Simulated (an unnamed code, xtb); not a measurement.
GFN2-xTB against PBE0-D3(BJ) for CrO2F2, multiplicity 1. Each level is taken at its own relaxed geometries (xtb for GFN2-xTB; the unnamed code for the rest; where no basis is named, def2-TZVP; DFT functionals carry a dispersion term only where D3 is named).

The structure compared is the lowest at PBE0-D3(BJ) among those that both levels reach and that pass the checks made (modes over 15 cm⁻¹, clear bonding, no singlet with degenerate open orbitals and, where defined, T1 under 0.022 for singlets or 0.03 for open shells and <S²> within 0.1 of the pure value). Its geometry at PBE0-D3(BJ):

```xyz
5

Cr     0.0221     0.0221     0.0000
O      1.2624     0.0534    -0.9032
O      0.0535     1.2623     0.9032
F     -1.3830     0.0450    -0.9557
F      0.0451    -1.3831     0.9556
```
Charge 0, spin multiplicity 1.

| quantity | GFN2-xTB | PBE0-D3(BJ) | GFN2-xTB − PBE0-D3(BJ) |
|---|---|---|---|
| mean F–Cr bond (Å) | 1.671 | 1.699 | -0.029 |
| mean O–Cr bond (Å) | 1.548 | 1.535 | +0.014 |
| highest mode (cm⁻¹) | 1019 | 1152 | -133 |
| harmonic zero-point energy (kcal/mol) | 6.54 | 7.84 | -1.30 |

From some starts the two end differently, for example:
- square planar, trans F/O, F/O: GFN2-xTB gives formed O–O, centre four-coordinate with largest angles of 153° and 153°, trans F/O, F/O, with a short O···O contact of 1.34 Å (bonds: 2 Cr–F, 2 Cr–O, 1 O–O) (C2v minimum); PBE0-D3(BJ) gives same bonds, tetrahedral (C2v minimum, after following an imaginary mode, 0.0 kcal/mol above the structure compared).

The ab initio and DFT runs are restricted. Only some starts were tried; other isomers or loose complexes may lie lower. Modes are matched by rank, not by symmetry. 

PBE0-D3(BJ) is itself an approximate functional, so these are differences between two approximations. Differences are taken before rounding.
Like structures have the same bonds, angles within 12° and torsions within 30°; open shells and d-metal species must also agree within 0.045 Å and 12 % in the top mode, and such a diatomic may not be both longer by over 0.015 Å and stiffer by over 3 % at one level, to screen out the grossest mismatches of electronic state.
Bonds are judged by distance (1.2 times the sum of covalent radii, 1.32 for bridging hydrogen, 1.5 where pieces are held stiffly; atoms across a flat four-ring of two O, N, S or halogen bridges, and doubly bridged s-block atoms, are not joined).
